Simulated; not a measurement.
The numbers below are computed, except where a source is named.
The boron ion B+, 4 electrons, occupied as [He] 2s2.

Level of theory: non-relativistic Kohn-Sham, LDA (Slater exchange, Perdew-Wang correlation), spin-polarised, spherical densities, point nucleus (a radial shooting solver on a logarithmic mesh with Libxc functionals).

Energy parts (eV):
total: -654.089
kinetic: 649.725
electron-nucleus: -1475.087
Hartree: 260.072
exchange-correlation: -88.799

Orbitals (lengths in bohr, moments of r in powers of bohr):
| orbital | occ. | eigenvalue (eV) | <r^2> | <r^4> |
|---|---|---|---|---|
| 1s | 2 | -191.6754 | 0.1497 | 0.05963 |
| 2s | 2 | -19.4053 | 3.790 | 25.79 |
| 2p | 0 | -13.4578 | 4.159 | 35.77 |
| 3s | 0 | -4.2420 | 32.61 | 1673 |

The highest occupied level is 2s at -19.405 eV. Summed over all electrons, <r^2> = 7.880 bohr^2, which gives a Langevin (diamagnetic) susceptibility term of -6.24 x 10^-6 cm^3/mol. The density falls to 0.001 e/bohr^3 at r = 3.34 bohr. Virial ratio -V/T = 2.00672.

The run behind this needed 0.51 s of wall time on one thread (processor not recorded).
